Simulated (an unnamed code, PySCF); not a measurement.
C3H10Si (SMILES C[SiH](C)C), singlet, geometry from GFN2-xTB, with bond 5-1 at 1.8 times its length. Base run: PySCF with CASSCF(4,4)/STO-3G.

Input for PySCF:
```python
from pyscf import gto, scf, mcscf
import numpy

mol = gto.Mole()
mol.atom = '''
    Si    0.040734    0.174696    0.357608
    C    -0.936326    1.325461   -0.801774
    C     1.761773   -0.161380   -0.382764
    C    -0.896684   -1.469599    0.559135
    H     0.311103    1.334232    2.731209
    H    -1.067203    0.883071   -1.785609
    H    -1.924717    1.538080   -0.405530
    H    -0.427080    2.275063   -0.936147
    H     2.345948   -0.815353    0.257697
    H     1.690961   -0.636869   -1.357270
    H     2.323615    0.759238   -0.508968
    H    -1.026678   -1.974212   -0.394403
    H    -1.884301   -1.311466    0.981908
    H    -0.364333   -2.149075    1.217957
'''
mol.basis = 'sto-3g'
mol.charge = 0
mol.spin = 0
mol.verbose = 4
mol.build()

mf = scf.RHF(mol)
mf.kernel()
mc = mcscf.CASSCF(mf, 4, 4)
mc.fix_spin_(ss=0.0)
mc.kernel()
occ = numpy.linalg.eigvalsh(mc.fcisolver.make_rdm1(mc.ci, mc.ncas, mc.nelecas))[::-1]
ss = mc.fcisolver.spin_square(mc.ci, mc.ncas, mc.nelecas)[0]
print('natural occupations', occ.round(4), ' <S^2>', round(ss, 4))
```

Programs used: unnamed code, PySCF; a row that names a program was run with it.

The base run was repeated with changes; each row names its change, and settings that it needs were set with it.

```
change                                                ΔE vs base (kcal/mol)                      natural occupations  <S^2> of the state        outcome
----------------------------------------------------  ---------------------  ---------------------------------------  ------------------  -------------
base                                                                  0.000                      1.98 1.57 0.43 0.02                0.00      converged
orbitals = fixed (CASCI)                                              11.21                      2.00 1.59 0.41 0.00                0.00      converged
correction = SC-NEVPT2                                                  [?]                      1.98 1.57 0.43 0.02                0.00      converged
code = unnamed; correction = SC-NEVPT2, all electrons                 -114.2                                        -                   -      converged
active space = 4 electrons, 6 orbitals                                -0.79            1.98 1.57 0.43 0.02 0.00 0.00                0.00      converged
active space = 4 electrons, 3 orbitals                                    -                                        -                   -  not converged
active space = 6 electrons, 8 orbitals                               -10.38  1.98 1.97 1.57 0.43 0.02 0.02 0.00 0.00                0.00      converged
start = MP2 natural orbitals                                            [?]                                      [?]                0.00      converged
code = unnamed                                                         -1.40                                        -                   -      converged
active space = 6 electrons, 5 orbitals                               -0.479                 2.00 1.98 1.57 0.43 0.02                0.00      converged
orbitals = fixed (CASCI); correction = SC-NEVPT2                        [?]                      2.00 1.59 0.41 0.00                0.00      converged
```

Question: Complete the blanks.

Answer: 
- correction = SC-NEVPT2, ΔE vs base (kcal/mol): -113.2
- start = MP2 natural orbitals, ΔE vs base (kcal/mol): 5.35
- start = MP2 natural orbitals, natural occupations: 1.99 1.57 0.43 0.01
- orbitals = fixed (CASCI); correction = SC-NEVPT2, ΔE vs base (kcal/mol): -112.6

Active orbitals are taken around the Fermi level unless the row says otherwise; CASSCF can end in different local minima, and two programs can end on different orbitals. State-averaged rows give the lowest state.
